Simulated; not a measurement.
Q: Fm29+, 71 electrons, occupied as [Xe] 4f14 5d3. Calculated with a radial shooting solver on a logarithmic mesh with Libxc functionals: non-relativistic Kohn-Sham, LB94 model potential, spin-polarised, spherical densities, point nucleus; open shells are filled with parallel spins first (spin-orbit coupling, left out, can overturn this in heavy ions); relativity is left out, which matters for an element this heavy. Some entries of the table are withheld. Estimate them.

| orbital | occ. | eigenvalue (hartree) | <r^2> (bohr^2) | <1/r> (bohr^-1) |
|---|---|---|---|---|
| 1s down | 1 | -4429.791 | 0.0003046 | 99.48 |
| 1s up | 1 | -4429.788 | 0.0003046 | 99.48 |
| 2s up | 1 | -807.2689 | 0.004644 | 23.68 |
| 2s down | 1 | -807.2458 | 0.004644 | 23.68 |
| 2p up | 3 | -784.5423 | 0.003400 | 23.75 |
| 2p down | 3 | -784.5298 | 0.003400 | 23.75 |
| 3s up | 1 | -231.5532 | 0.02754 | 9.408 |
| 3s down | 1 | -231.5455 | 0.02754 | 9.408 |
| 3p up | 3 | -220.1692 | 0.02500 | 9.384 |
| 3p down | 3 | -220.1567 | 0.02500 | 9.383 |
| 3d up | 5 | -198.8529 | 0.01875 | 9.347 |
| 3d down | 5 | -198.8257 | 0.01875 | 9.346 |
| 4s up | 1 | -82.33785 | 0.1190 | 4.351 |
| 4s down | 1 | -82.32700 | 0.1191 | 4.348 |
| 4p up | 3 | -76.88981 | 0.1180 | 4.287 |
| 4p down | 3 | -76.87705 | 0.1182 | 4.283 |
| 4d up | 5 | -66.69321 | 0.1138 | 4.161 |
| 4d down | 5 | -66.67757 | 0.1140 | 4.158 |
| 4f up | 7 | -52.49821 | 0.09987 | (1) |
| 4f down | 7 | -52.48495 | 0.09998 | (2) |
| 5s up | 1 | -38.57248 | 0.4222 | 2.239 |
| 5s down | 1 | -38.51375 | 0.4205 | 2.248 |
| 5p up | 3 | -36.18390 | 0.4393 | 2.179 |
| 5p down | 3 | -36.12031 | 0.4375 | 2.187 |
| 5d up | 3 | -31.84451 | 0.4751 | 2.058 |
| 5d down | 0 | -31.77450 | 0.4730 | 2.066 |

A: 
(1) 4f up <1/r> (bohr^-1): 3.973
(2) 4f down <1/r> (bohr^-1): 3.972

Time and hardware: the calculation behind this needed 0.22 s (wall time) on one thread (processor not recorded).
